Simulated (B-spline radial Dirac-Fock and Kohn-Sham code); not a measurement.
**At³⁺: non-radiative channels of the 2s vacancy**

System: At³⁺ in the configuration [Xe] 4f14 5d10 6s2 6p2.

Input of the calculation (task.json; shells as n, l, electrons):

```json
{"items": [{
  "Z": 85,
  "q": 3,
  "cfg": [[1, 0, 2], [2, 0, 2], [2, 1, 6], [3, 0, 2], [3, 1, 6], [3, 2, 10], [4, 0, 2], [4, 1, 6], [4, 2, 10], [4, 3, 14], [5, 0, 2], [5, 1, 6], [5, 2, 10], [6, 0, 2], [6, 1, 2]],
  "A": 210,
  "rrms": 5.5391,
  "do": ["binding", "quiet", "decay"],
  "holes": ["K", "L1", "L2", "L3", "M1", "M2", "M3", "M4", "M5", "N1", "N2", "N3", "N4", "N5", "N6", "N7"]
}]}
```

Launch: `python xray_run.py task.json out`

Calculated with a B-spline atomic structure program, using one-electron (LDA, Dirac) transition rates at Dirac-Fock energies. Kinetic energies are configuration averages from the vacuum level; the two-hole energies are estimated from single-hole states.

```tsv
transition	kinetic energy (eV)	width (meV)	share (%)
L1-L3M4	213.9	3440	25.9
L1-L3M5	344.2	4350	32.7
L1-L2N6	426.6	202	1.5
L1-L2N7	433.4	269	2.0
L1-L3N1	2146.0	252	1.9
L1-L3N2	2284.6	103	0.8
L1-L3N3	2437.0	135	1.0
L1-L3N4	2663.0	458	3.4
L1-L3N5	2692.6	552	4.2
L1-L3N6	2996.1	347	2.6
L1-L3N7	3003.0	425	3.2
L1-M1M2	9055.5	147	1.1
L1-M1M3	9645.4	230	1.7
L1-M1M4	10142.5	175	1.3
L1-M1M5	10265.1	219	1.7
L1-M4M5	11671.0	307	2.3
```

Coster-Kronig rates are the weakest part of this model and often come out 1.5 to 2.5 times too large. The listed channels hold 87 % of the non-radiative rate. Summed by principal shells, of 13.3 eV in all: LLM 58.6 %, LLN 21.9 %, LMM 10.4 %, LMN 4.3 %, LLO 3.3 %, LMO 0.7 %.
